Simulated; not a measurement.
Species: Ts I. Configuration: [Rn] 5f14 6d10 7s2 7p5 (a chosen configuration; the ground configuration is not known).

All-electron calculation, scalar-relativistic Kohn-Sham, r2SCAN, spin-polarised, spherical densities, finite nucleus; open shells are filled with parallel spins first (spin-orbit coupling, left out, can overturn this in heavy ions); meta-GGA in the generalised Kohn-Sham scheme; Fermi nuclear charge, rms radius 6.13 fm (estimated from 0.836 A^(1/3) + 0.57 fm). Program: a radial shooting solver on a logarithmic mesh with Libxc functionals.

Energy parts (hartree):
| part | energy |
|---|---|
| total | -52895.7195 |
| kinetic | 73115.5638 |
| electron-nucleus | -143734.9653 |
| Hartree | 18465.8558 |
| exchange-correlation | -742.1737 |

Orbitals (lengths in bohr, moments of r in powers of bohr; <r^-3> diverges for s and p1/2; r(max) is where P^2 peaks):
orbital	occ.	eigenvalue (hartree)	<r^4>	<r>	<r^-3>	r(max)
1s up	1	-7992.558	4.633e-08	0.008965	-	0.004615
1s down	1	-7992.558	4.633e-08	0.008965	-	0.004615
2s up	1	-1667.269	5.444e-06	0.03773	-	0.03126
2s down	1	-1667.268	5.444e-06	0.03773	-	0.03126
2p up	3	-1208.485	7.371e-06	0.03920	144600	0.02995
2p down	3	-1208.485	7.371e-06	0.03920	144600	0.02995
3s up	1	-452.9774	0.0001964	0.09918	-	0.09146
3s down	1	-452.9771	0.0001964	0.09918	-	0.09146
3p up	3	-331.1672	0.0003176	0.1105	38900	0.1017
3p down	3	-331.1670	0.0003176	0.1105	38890	0.1017
3d up	5	-264.0196	0.0002618	0.1026	3162	0.08485
3d down	5	-264.0194	0.0002618	0.1026	3162	0.08485
4s up	1	-133.1581	0.003641	0.2115	-	0.2033
4s down	1	-133.1577	0.003641	0.2115	-	0.2033
4p up	3	-93.78450	0.006311	0.2413	11540	0.2316
4p down	3	-93.78412	0.006311	0.2413	11540	0.2316
4d up	5	-68.19712	0.007739	0.2498	891.0	0.2349
4d down	5	-68.19670	0.007739	0.2498	891.0	0.2349
4f up	7	-45.38918	0.006850	0.2361	208.4	0.1975
4f down	7	-45.38877	0.006850	0.2361	208.4	0.1975
5s up	1	-36.51020	0.05142	0.4155	-	0.4040
5s down	1	-36.50905	0.05142	0.4155	-	0.4040
5p up	3	-23.34754	0.09778	0.4857	3374	0.4686
5p down	3	-23.34668	0.09777	0.4857	3374	0.4686
5d up	5	-13.83518	0.1622	0.5440	235.6	0.5134
5d down	5	-13.83422	0.1621	0.5439	235.6	0.5134
5f up	7	-5.22614	0.3255	0.6251	43.09	0.5549
5f down	7	-5.22482	0.3255	0.6251	43.10	0.5548
6s up	1	-7.66866	0.7929	0.8243	-	0.7852
6s down	1	-7.66611	0.7936	0.8244	-	0.7851
6p up	3	-3.86865	1.970	1.027	762.7	0.9548
6p down	3	-3.86767	1.967	1.027	762.1	0.9550
6d up	5	-1.17921	6.784	1.352	37.17	1.179
6d down	5	-1.17566	6.623	1.347	37.38	1.178
7s up	1	-0.93926	23.67	1.887	-	1.683
7s down	1	-0.92055	22.92	1.872	-	1.674
7p up	3	-0.24760	132.1	2.824	81.15	2.371
7p down	2	-0.21907	143.3	2.858	80.29	2.371

The highest occupied level is 7p down at -5.961 eV. The spin density at the nucleus is -120.6 e/bohr^3 (1s -3.8, 2s 2.5, 3s 2.1, 4s 1.1, 5s 1.6, 6s 3.1, 7s -127.2). The density falls to 0.001 e/bohr^3 at r = 4.84 bohr. Summed over all electrons, <r^2> = 97.13 bohr^2, which gives a Langevin (diamagnetic) susceptibility term of -76.9 x 10^-6 cm^3/mol. The electron density at the nucleus is 6.515e+07 e/bohr^3 (large components only).

Timing: the run behind this took 0.35 s (wall time) on one thread (processor not recorded).
